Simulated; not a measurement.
Computed order of ionisation of dubnium. At each step one electron was removed from each of the four highest sub-shells of the ion before, moves of one valence electron (up to charge 6) and the configuration listed by NIST were tried, and the lowest configuration was kept. Calculated with a radial shooting solver on a logarithmic mesh with Libxc functionals: Dirac Kohn-Sham, BLYP, spin-unpolarised, spherical densities, finite nucleus; Fermi nuclear charge, rms radius of each element as measured or else 0.836 A^(1/3) + 0.57 fm. Sub-shells are occupied by j as written (lower j first in brackets).

| species | lowest configuration found | NIST configuration | margin to the next tried (eV) | IE (eV) | NIST IE (eV) | kind |
|---|---|---|---|---|---|---|
| Db28+ | [Xe] 4f14 5d(3/2: 4, 5/2: 5) | same | 25.051 | 874.05 | 872 | theory |
| Db29+ | [Xe] 4f14 5d(3/2: 4, 5/2: 4) | same | 25.519 | 910.92 | 908 | theory |
| Db30+ | [Xe] 4f14 5d(3/2: 4, 5/2: 3) | same | 25.991 | 948.15 | 948 | theory |
| Db31+ | [Xe] 4f14 5d(3/2: 4, 5/2: 2) | same | 26.468 | 985.74 | 985 | theory |
| Db32+ | [Xe] 4f14 5d(3/2: 4, 5/2: 1) | same | 26.950 | 1023.7 | 1022 | theory |
| Db33+ | [Xe] 4f14 5d(3/2: 4, 5/2: 0) | same | 27.435 | 1089.9 | 1089 | theory |
| Db34+ | [Xe] 4f14 5d(3/2: 3, 5/2: 0) | same | 142.45 | 1129.5 | 1126 | theory |
| Db35+ | [Xe] 4f14 5d(3/2: 2, 5/2: 0) | same | 142.98 | 1169.4 | 1168 | theory |
| Db36+ | [Xe] 4f14 5d(3/2: 1, 5/2: 0) | same | 143.49 | 1209.7 | 1207 | theory |
| Db37+ | [Xe] 4f14 | - | 143.98 | 1394.7 | - |  |
| Db38+ | [Kr] 4d10 4f14 5s2 5p(1/2: 2, 3/2: 3) | - | 170.84 | 1436.5 | - |  |
| Db39+ | [Kr] 4d10 4f14 5s2 5p(1/2: 2, 3/2: 2) | - | 173.07 | 1478.5 | - |  |

Reference values: NIST Atomic Spectra Database (exp. = measured, semi-emp. = semi-empirical, theory = theoretical value adopted there). Spin polarisation and multiplet splitting are left out, so open shells lie too high by an amount that depends on their filling.

Beside tabulated values, note that spin-unpolarised runs miss the spin-polarisation part of the exchange energy of open shells.

Run times: 13 timed runs behind this took 0.16 to 0.19 s of wall time each (median 0.19 s), on one thread (processor not recorded).
